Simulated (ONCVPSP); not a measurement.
**Wu-Cohen ONCV dataset for Eu (Z = 63), scalar-relativistic all-electron reference.**

| Item | Value |
| --- | --- |
| Element | europium (Eu) |
| Generator | ONCVPSP 4.0.1 |
| Type | optimised norm-conserving Vanderbilt (ONCV) |
| Functional | Wu-Cohen |
| Relativity | scalar-relativistic |
| Frozen core | [Kr] 4d10 |
| Valence charge | 17 |
| Reference configuration | 4f7 5s2 5p6 6s2 |
| Partial waves | 5s+6s: rc 1.85 bohr, ncon 4, nbas 7, qcut 8 1/bohr, 2 projectors; 5p: rc 1.95 bohr, ncon 4, nbas 7, qcut 6.6 1/bohr, 2 projectors, debl 1.9 Ha; d scattering state at 0.04 Ha: rc 1.70 bohr, ncon 4, nbas 8, qcut 5.9 1/bohr, 2 projectors, debl 1.3 Ha; 4f: rc 1.30 bohr, ncon 4, nbas 8, qcut 15 1/bohr, 1 projector |
| Local potential | polynomial inside 1.15 bohr (lpopt 5, dvloc0 0 Ha) |
| Core correction | Teter function, fcfact 2.5, rcfact 1.3 |

All-electron outer shells of the reference configuration (Wu-Cohen, scalar-relativistic, ld1.x):

| shell | level (eV) | outermost node (bohr) | outermost maximum (bohr) |
| --- | --- | --- | --- |
| 5s | -44.69 | 0.67 | 1.23 |
| 5p | -23.78 | 0.72 | 1.41 |
| 6s | -3.64 | 1.67 | 3.60 |
| 4f | -2.74 | – | 0.60 |

Does the generator finish with these settings?

No. ONCVPSP 4.0.1 stopped with "sratom123: lschfb convergence ERROR n,l,iter= 4 3 4": the all-electron bound-state solver failed for one shell.

Cost: the ONCVPSP run behind this lasted 0.06 s of wall time on one thread (processor not recorded).
